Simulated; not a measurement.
A nucleus of charge 102.5 with 100 electrons, 100 electrons, occupied as [Rn] 5f14.

Calculated with a radial shooting solver on a logarithmic mesh with Libxc functionals: scalar-relativistic Kohn-Sham, PBEsol, spin-polarised, spherical densities, finite nucleus; Fermi nuclear charge, rms radius 5.9 fm (estimated from 0.836 A^(1/3) + 0.57 fm).

Energy parts (Ry):
| part | energy |
|---|---|
| total | -74010.7510 |
| kinetic | 91717.0320 |
| electron-nucleus | -191567.4668 |
| Hartree | 26975.6007 |
| exchange-correlation | -1135.9169 |

Orbitals (lengths in bohr, moments of r in powers of bohr; r(max) is where P^2 peaks; r(90%) holds 90 % of the orbital's charge):
1s: occ. 2; eigenvalue (Ry) -11157.75; <r^4> 1.075e-07; <1/r> 151.3; r(max) 0.006565; r(90%) 0.0216
2s: occ. 2; eigenvalue (Ry) -2179.762; <r^4> 0.00001388; <1/r> 35.76; r(max) 0.04051; r(90%) 0.0759
2p: occ. 6; eigenvalue (Ry) -1731.563; <r^4> 0.00001438; <1/r> 27.81; r(max) 0.03590; r(90%) 0.0765
3s: occ. 2; eigenvalue (Ry) -569.6210; <r^4> 0.0004887; <1/r> 13.01; r(max) 0.1157; r(90%) 0.184
3p: occ. 6; eigenvalue (Ry) -448.1543; <r^4> 0.0006424; <1/r> 10.82; r(max) 0.1214; r(90%) 0.198
3d: occ. 10; eigenvalue (Ry) -359.9380; <r^4> 0.0005053; <1/r> 9.892; r(max) 0.09980; r(90%) 0.187
4s: occ. 2; eigenvalue (Ry) -154.7812; <r^4> 0.009376; <1/r> 5.705; r(max) 0.2564; r(90%) 0.383
4p: occ. 6; eigenvalue (Ry) -115.2926; <r^4> 0.01391; <1/r> 4.850; r(max) 0.2797; r(90%) 0.423
4d: occ. 10; eigenvalue (Ry) -81.67789; <r^4> 0.01701; <1/r> 4.369; r(max) 0.2821; r(90%) 0.447
4f: occ. 14; eigenvalue (Ry) -48.22443; <r^4> 0.01678; <1/r> 4.028; r(max) 0.2402; r(90%) 0.447
5s: occ. 2; eigenvalue (Ry) -37.10266; <r^4> 0.1484; <1/r> 2.658; r(max) 0.5188; r(90%) 0.761
5p: occ. 6; eigenvalue (Ry) -24.32463; <r^4> 0.2572; <1/r> 2.240; r(max) 0.5835; r(90%) 0.874
5d: occ. 10; eigenvalue (Ry) -12.67383; <r^4> 0.4897; <1/r> 1.884; r(max) 0.6487; r(90%) 1.03
5f: occ. 14; eigenvalue (Ry) -2.13192; <r^4> 3.317; <1/r> 1.319; r(max) 0.7738; r(90%) 1.62
6s: occ. 2; eigenvalue (Ry) -6.43560; <r^4> 3.595; <1/r> 1.121; r(max) 1.084; r(90%) 1.69
6p: occ. 6; eigenvalue (Ry) -3.52530; <r^4> 10.08; <1/r> 0.8509; r(max) 1.332; r(90%) 2.19

The highest occupied level is 5f at -29.006 eV. The electron density at the nucleus is 1.71e+07 e/bohr^3 (large components only).

Cost: the calculation behind this needed 0.38 s of wall time on one thread (processor not recorded).
